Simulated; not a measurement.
AlH2(OEt) (C2H7AlO). Total charge 0; singlet. Geometry PBE-D4/def2-SVP, basis def2-TZVP.

```xyz
11

Al   -2.168    0.475    0.724
C     0.502   -0.808   -0.119
C     1.493    0.272   -0.541
O    -0.719   -0.266    0.269
H    -2.345    0.921    2.247
H    -3.295    0.679   -0.388
H     0.937   -1.402    0.721
H     0.349   -1.521   -0.964
H     2.460   -0.179   -0.847
H     1.098    0.855   -1.398
H     1.689    0.974    0.295
```

| run | HOMO (eV) | LUMO (eV) |
| --- | --- | --- |
| A | -6.13 | -1.68 |
| B | -7.54 | -0.92 |
| C | -7.76 | -0.69 |
| D | -6.43 | -1.31 |
| E | -10.28 | 1.09 |
| F | -6.06 | -1.57 |

LC-ωPBE has ω = 0.4 bohr⁻¹. Another isomer (singlet) lies 1.29 eV lower at PBE0-D4/def2-TZVP; other spin states weren't run for this one.

**Question.** The runs used BLYP, LC-ωPBE, PBE, PBE0, r2SCAN, r2SCAN0. Estimate which is which.

**Answer.** A PBE (0 % exact exchange); B PBE0 (25 % exact exchange); C r2SCAN0 (25 % exact exchange); D r2SCAN (0 % exact exchange); E LC-ωPBE (range-separated); F BLYP (0 % exact exchange). Exact exchange lowers occupied and raises empty levels; among semilocal functionals meta-GGAs tend to open the gap a little, and such runs are hard to tell apart. The gap grows from 4.45 eV (PBE) to 11.37 eV (LC-ωPBE).

Run times: 6 timed runs behind this (inputs of 11 atoms) took 2.2 to 5.5 s of wall time each (median 2.8 s), on 2 threads of Arm Neoverse V1. Of these: LC-wPBE/def2-TZVP single point, 2.7 s; PBE-D4/def2-TZVP single point, 2.7 s; PBE0-D4/def2-TZVP single point, 2.9 s. The times give a sense of scale, and aren't a controlled comparison. The hosts were shared, so the times are rough. The program was a development build.
